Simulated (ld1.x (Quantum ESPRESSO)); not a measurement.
# Building the PAW potential for S (Z = 16) (BLYP, scalar-relativistic).

Input for ld1.x (Quantum ESPRESSO) 7.5:

```
&input
   title='S', zed=16., rel=1, dft='BLYP', iswitch=3,
   config='[Ne] 3s2 3p3 3d-2',
   nld=3, rlderiv=1.80, eminld=-4.0, emaxld=5.0, deld=0.02
 /
 &inputp
   pseudotype=3, lpaw=.true., tm=.true., lloc=-2, rcloc=0.85,
   nlcc=.true., rcore=0.35,
   which_augfun='PSQ', rmatch_augfun_nc=.true.,
   file_pseudopw='S.UPF', file_wfcaegen='ae.wfc', file_wfcncgen='nc.wfc', file_beta='beta', file_chi='chi', file_wfcusgen='us.wfc'
 /
5
3S  1  0   2.00   0.00  0.40  0.55  0.0
3S  1  0   0.00  -1.50  0.40  0.55  0.0
3P  2  1   3.00   0.00  1.25  1.65  0.0
3P  2  1   0.00  -0.75  1.25  1.65  0.0
3D  3  2  -2.00   0.15  1.45  1.60  0.0
 &test
   configts(1)='3s2 3p3'
 /
```

Command:

```bash
ld1.x < S.in > S.out
```

Resulting log (shortened: banner, matrices, multipoles, cross overlaps and the repeated all-electron block are left out):

```
[... start of the log left out ...]
       Zero norm: self consistency problem; state:  1 (l=  0, j=0.0)
       Zero norm: self consistency problem; state:  1 (l=  0, j=0.0)
       Zero norm: self consistency problem; state:  2 (l=  1, j=0.0)
       Zero norm: self consistency problem; state:  1 (l=  0, j=0.0)
       Zero norm: self consistency problem; state:  2 (l=  1, j=0.0)
       Zero norm: self consistency problem; state:  1 (l=  0, j=0.0)
       Zero norm: self consistency problem; state:  2 (l=  1, j=0.0)
       Zero norm: self consistency problem; state:  1 (l=  0, j=0.0)
       Zero norm: self consistency problem; state:  2 (l=  1, j=0.0)
       Zero norm: self consistency problem; state:  1 (l=  0, j=0.0)
       Zero norm: self consistency problem; state:  2 (l=  1, j=0.0)
       Zero norm: self consistency problem; state:  1 (l=  0, j=0.0)
       Zero norm: self consistency problem; state:  2 (l=  1, j=0.0)
       Zero norm: self consistency problem; state:  1 (l=  0, j=0.0)
       Zero norm: self consistency problem; state:  2 (l=  1, j=0.0)
       Zero norm: self consistency problem; state:  1 (l=  0, j=0.0)
       Zero norm: self consistency problem; state:  2 (l=  1, j=0.0)
       Zero norm: self consistency problem; state:  1 (l=  0, j=0.0)
       Zero norm: self consistency problem; state:  2 (l=  1, j=0.0)
       Zero norm: self consistency problem; state:  1 (l=  0, j=0.0)
       Zero norm: self consistency problem; state:  2 (l=  1, j=0.0)
       Zero norm: self consistency problem; state:  1 (l=  0, j=0.0)
       Zero norm: self consistency problem; state:  2 (l=  1, j=0.0)
       Zero norm: self consistency problem; state:  1 (l=  0, j=0.0)
       Zero norm: self consistency problem; state:  2 (l=  1, j=0.0)
       Zero norm: self consistency problem; state:  1 (l=  0, j=0.0)
       Zero norm: self consistency problem; state:  2 (l=  1, j=0.0)
       Zero norm: self consistency problem; state:  1 (l=  0, j=0.0)
       Zero norm: self consistency problem; state:  2 (l=  1, j=0.0)

 %%%%%%%%%%%%%%%%%%%%%%%%%%%%%%%%%%%%%%%%%%%%%%%%%%%%%%%%%%%%%%%%%%%%%%%%%%%%%%
     Error in routine run_pseudo (1):
     Errors in PS-KS equation
 %%%%%%%%%%%%%%%%%%%%%%%%%%%%%%%%%%%%%%%%%%%%%%%%%%%%%%%%%%%%%%%%%%%%%%%%%%%%%%

     stopping ...
```

The run stopped because the pseudo-atom solver did not find the valence states with the expected number of nodes, which is the usual sign of a ghost state.

The run took about 0.51 s on one core of a shared server CPU.
